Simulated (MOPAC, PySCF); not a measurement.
Ligands exchanged one at a time, In N(CH3)2-H. All species are isolated molecules in the gas phase. One relaxed conformer stands for each flexible species; it need not be the lowest. Strings in code marks are SMILES.

Quantity: redistribution energy (mixed species minus the weighted end members), in eV. Semi-empirical values (MOPAC) are differences of heats of formation.

Level 1: B3LYP/6-31G* (LANL2DZ on In) // CAM-B3LYP-D3(BJ)/def2-SVP (PySCF)
Level 2: PBE/6-31G* (LANL2DZ on In) // CAM-B3LYP-D3(BJ)/def2-SVP (PySCF)
Level 3: AM1 // CAM-B3LYP-D3(BJ)/def2-SVP (MOPAC)
Level 4: PM7 // CAM-B3LYP-D3(BJ)/def2-SVP (MOPAC)

```tsv
species	level 2	level 3	level 4
2 of 3 N(CH3)2 replaced by H: `C[N](C)[InH2]`	-0.271	-0.56	-0.365
1 of 3 N(CH3)2 replaced by H: `C[N](C)[InH][N](C)C` (C–N–In–N torsion -170°, N–In–N–C torsion 9°)	-0.197	-0.47	-0.48
```

Task: What does level 1 give for each?

Result: 
- 2 of 3 N(CH3)2 replaced by H: `C[N](C)[InH2]`: -0.228
- 1 of 3 N(CH3)2 replaced by H: `C[N](C)[InH][N](C)C` (C–N–In–N torsion -170°, N–In–N–C torsion 9°): -0.167
